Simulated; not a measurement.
Valence configurations of the uranium ion U3+ (all share [Rn]). All-electron calculation, Dirac Kohn-Sham, PBEsol, spin-unpolarised, spherical densities, point nucleus; open shells are shared between the two j in proportion to 2j + 1. Program: a radial shooting solver on a logarithmic mesh with Libxc functionals. Energies are relative to 5f3; eigenvalues in eV.

\begin{tabular}{lrrrrrr}
valence & E (eV) & e(5f5/2) & e(5f7/2) & e(6d3/2) & e(6d5/2) & e(7p1/2) \\ \hline
5f3 & 0.000 & -26.049 & -25.172 & - & - & - \\
5f2.5 6d0.5 & 1.940 & -27.795 & -26.883 & -23.410 & -22.537 & - \\
5f2.5 7p0.5 & 5.275 & -29.284 & -28.363 & - & - & -18.368 \\
5f2 7s1 & 5.526 & -31.445 & -30.484 & - & - & - \\
5f1 6d2 & 10.985 & -33.381 & -32.356 & -25.640 & -24.639 & - \\
5f2 7p1 & 11.620 & -32.632 & -31.665 & - & - & -19.532 \\
5f1 6d1 7p1 & 19.102 & -36.493 & -35.454 & -27.873 & -26.808 & -20.166 \\
6d1 7s1 7p1 & 31.891 & - & - & -30.710 & -29.507 & -21.561 \\
7s2 7p1 & 35.119 & - & - & - & - & -22.326 \\
\end{tabular}

NIST lists [Rn] 5f3 as the ground configuration; this level of theory agrees among the configurations tried. The energies are those of spherical spin-averaged densities, not of single terms.

Run times: 9 timed runs behind this took 0.2 to 0.23 s of wall time each (median 0.22 s), on one thread of Arm Neoverse V2. The hosts were shared with other jobs.
